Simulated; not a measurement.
Reactions of BrGaH4N2, SMILES `[NH2][Ga]([NH2])[Br]`.

Calculated with an electronic-structure code (gas phase, PBE0-D4/def2-TZVP geometries, no zero-point term in ΔE). CCSD(T)/CBS adds triple-zeta CCSD(T) − MP2 to the extrapolated MP2 energy (def2 sets, frozen cores). This one scheme is used for every species. DFT in def2-TZVPP. For Br, Ga outer-core shells are correlated without core-valence functions, which leaves a few kJ/mol of doubt a bond. Scalar relativity is left out up to krypton. One conformer a species, not always the lowest.

```csv
reaction,r2SCAN-D4 (kJ/mol),CCSD/CBS(def2) (kJ/mol),HF/CBS(def2) (kJ/mol),B2PLYP (kJ/mol)
`[NH2][Ga]([NH2])[Br]` + H₂S → `[NH2][Ga]([NH2])[SH]` + HBr,47,48,61,49
`[NH2][Ga]([NH2])[Br]` + `N[Si](N)(O)F` → `[NH2][Ga]([NH2])[F]` + `N[Si](N)(O)Br`,97,103,115,100
`[NH2][Ga]([NH2])[Br]` + HCl → `[NH2][Ga]([NH2])[Cl]` + HBr,10,12,10,10
`[NH2][Ga]([NH2])[Br]` + `CO[Si](O)([SiH3])Cl` → `C[O][Ga]([NH2])[NH2]` + `O[Si]([SiH3])(Cl)Br`,99,99,118,100
`[NH2][Ga]([NH2])[Br]` + `C[N](C)[Zn][Cl]` → `C[N](C)[Ga]([NH2])[NH2]` + `[Cl][Zn][Br]`,-26,-43,-47,-27
`[NH2][Ga]([NH2])[Br]` + HBr → `[NH2][Ga]([Br])[Br]` + NH₃,-95,-90,-102,-93
```

Give the CCSD(T)/CBS values in the same order. (Best estimate.)

The calculation gave: 46, 100, 12, 96, -40, -90 kJ/mol.

Largest T1 diagnostic: 0.014, for `C[N](C)[Zn][Cl]`.

Wall-clock times of runs on species here: PBE0-D4/def2-TZVP vibrational analysis (16 runs), 1.5 s to 8.5 min each. They ran on 2 to 8 threads of various AMD EPYC, Arm Neoverse and Intel Xeon processors (where recorded), plus one NVIDIA H100 GPU for one of the runs. Some shared hosts and GPUs; development build.
